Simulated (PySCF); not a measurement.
Field gradients from PBE0/pcSseg-1 densities (PySCF, non-relativistic) at GFN2-xTB geometries, isolated species, one conformer each; χzz is the principal value of largest magnitude, with Q(14N) = 0.02044 b, Q(17O) = −0.0256 b. Where η is near 1, a small change in the tensor can flip the sign of χzz. GFN2-xTB bond lengths can be off by several hundredths of an ångström, more for odd bonds, and the gradients follow them. The basis is small and wasn't made for field gradients, so the couplings can be 20 % off.

Question: Rank these 14N sites by the size of the quadrupole coupling, smallest first.
A. The silicon-bound nitrogen of `C#C[Si@@H](N)C[SiH2][SiH3]`
B. N5 (pyridine-type nitrogen) in `[CH:1]#[C:2][c:3]1[n:4][n:5][n:6][c:7]([C:8]([F:9])([F:10])[F:11])[c:12]1[CH3:13]`
C. N5 (pyridine-type nitrogen) in `[CH:1]#[C:2][c:3]1[n:4][n:5][cH:6][c:7]([SiH3:8])[c:9]1[CH3:10]`
D. The nitrogen bridging silicon atoms of `[SiH3]N([SiH3])[SiH2]CC1CC1`
E. The silicon-bound nitrogen of `C=CC[Si@@H](N)C[SiH2][SiH3]`
F. The imine nitrogen of `[H]/N=C/c1ccc(C#C)cc1`

Answer: D (2.959 MHz), E (4.205 MHz), A (4.436 MHz), F (4.805 MHz), C (6.195 MHz), B (6.543 MHz).

Question: These 17O couplings (χzz in MHz, η) are listed in rising order: (-12.34, 0.97); (-9.927, 0.41); (-6.515, 0.14). Assign them to: O9 (siloxane oxygen) in `[CH2:1]=[C:2]1[CH2:3][O:4][Si@@:5]1([CH2:6][C:7]#[N:8])[O:9][SiH3:10]`; the silyl ether oxygen of `CC(C)O[SiH2]N(C)C`; O8 (ether oxygen) in `[CH3:1][O:2][CH2:3][Si@@H:4]([Cl:5])[C@H:6]([CH3:7])[O:8][CH3:9]`.

Answer: -12.34 MHz, η 0.97: O8 (ether oxygen) in `[CH3:1][O:2][CH2:3][Si@@H:4]([Cl:5])[C@H:6]([CH3:7])[O:8][CH3:9]`; -9.927 MHz, η 0.41: the silyl ether oxygen of `CC(C)O[SiH2]N(C)C`; -6.515 MHz, η 0.14: O9 (siloxane oxygen) in `[CH2:1]=[C:2]1[CH2:3][O:4][Si@@:5]1([CH2:6][C:7]#[N:8])[O:9][SiH3:10]`.

All sites together:

```tsv
nucleus	site	Vzz (au)	η	χzz (MHz)
14N	N5 (pyridine-type nitrogen) in [CH:1]#[C:2][c:3]1[n:4][n:5][cH:6][c:7]([SiH3:8])[c:9]1[CH3:10]	-1.290	0.16	-6.195
14N	the silicon-bound nitrogen of C#C[Si@@H](N)C[SiH2][SiH3]	-0.924	0.31	-4.436
14N	the imine nitrogen of [H]/N=C/c1ccc(C#C)cc1	-1.001	0.37	-4.805
14N	N5 (pyridine-type nitrogen) in [CH:1]#[C:2][c:3]1[n:4][n:5][n:6][c:7]([C:8]([F:9])([F:10])[F:11])[c:12]1[CH3:13]	-1.362	0.06	-6.543
14N	the nitrogen bridging silicon atoms of [SiH3]N([SiH3])[SiH2]CC1CC1	-0.616	0.06	-2.959
14N	the silicon-bound nitrogen of C=CC[Si@@H](N)C[SiH2][SiH3]	-0.876	0.35	-4.205
17O	O9 (siloxane oxygen) in [CH2:1]=[C:2]1[CH2:3][O:4][Si@@:5]1([CH2:6][C:7]#[N:8])[O:9][SiH3:10]	1.083	0.14	-6.515
17O	the silyl ether oxygen of CC(C)O[SiH2]N(C)C	1.650	0.41	-9.927
17O	O8 (ether oxygen) in [CH3:1][O:2][CH2:3][Si@@H:4]([Cl:5])[C@H:6]([CH3:7])[O:8][CH3:9]	2.052	0.97	-12.34
```

Run times: 9 timed runs behind this (PBE0/pcSseg-1 NMR shielding; inputs of 17 to 23 atoms) took 29 s to 2.2 min of wall time each (median 63 s), on one thread of various Arm Neoverse and Intel Xeon processors (where recorded). Some hosts were shared with other jobs, which can slow a run.
